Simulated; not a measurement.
Isolated molecules relaxed with PBE0-D4/def2-TZVP; ΔE leaves out vibrations. CCSD(T)/CBS is the MP2 limit (def2-TZVPP, def2-QZVPP) plus CCSD(T) − MP2 in def2-TZVPP, frozen cores. This one scheme is used for every species. Functionals use def2-TZVPP. HSE06 is defined as in plane-wave codes. Elements past krypton have def2 core potentials. For Hf outer-core shells are correlated without core-valence functions, which leaves a few kJ/mol of doubt a bond. Each species was taken in one conformer, which may not be the lowest.

Consider the ligand exchange at the Hf–S bond: `C[O][Hf]([OH])([OH])[S]C` + NH₃ → `C[O][Hf]([NH2])([OH])[OH]` + CH₃SH.

Question: Is it downhill or uphill in electronic energy at CCSD(T)/CBS, and by how much? (Best estimate.)

Answer: Computed: Uphill: ΔE = +36.3 kJ/mol.

Question: What do these levels give: PBE-D4, revPBE-D4, B97M-V, HSE06-D4, ωB97X-V, PBE-QIDH, revPBE, BLYP, CAM-B3LYP, MP2/def2-SVP, CCSD(T)/def2-SVP, CCSD(T)/def2-TZVPP? (Estimate.)

Answer: Computed: PBE-D4 37.9, revPBE-D4 37.3, B97M-V 38.6, HSE06-D4 38.5, ωB97X-V 31.3, PBE-QIDH 37.9, revPBE 33.4, BLYP 26.0, CAM-B3LYP 23.6, MP2/def2-SVP 32.5, CCSD(T)/def2-SVP 29.1, CCSD(T)/def2-TZVPP 35.6 kJ/mol.

Largest T1 diagnostic among the species: 0.015.

At CCSD(T), def2-SVP lies −7.3 kJ/mol from the extrapolated value and def2-TZVPP −0.7 kJ/mol. In def2-TZVPP, CCSD(T) changes the Hartree–Fock value by +9.8 kJ/mol (the triples alone add +4.1 kJ/mol) and MP2 changes it by +14.1 kJ/mol.

Wall-clock times of runs on species here (4 to 15 atoms): PBE0-D4/def2-TZVPP single point (4 runs), 0.35 to 5.5 s each on 2 to 4 threads, plus one NVIDIA H100 GPU for 2 of the runs; PBE0-D4/def2-TZVP vibrational analysis (4 runs), 7.5 s to 3.4 min each on 2 to 4 threads, plus one NVIDIA H100 GPU for 2 of the runs. They ran on AMD EPYC 7R13 or Intel Xeon 6975P-C (where recorded). Some hosts and some GPUs were shared, so the times are rough. The program was a development build.
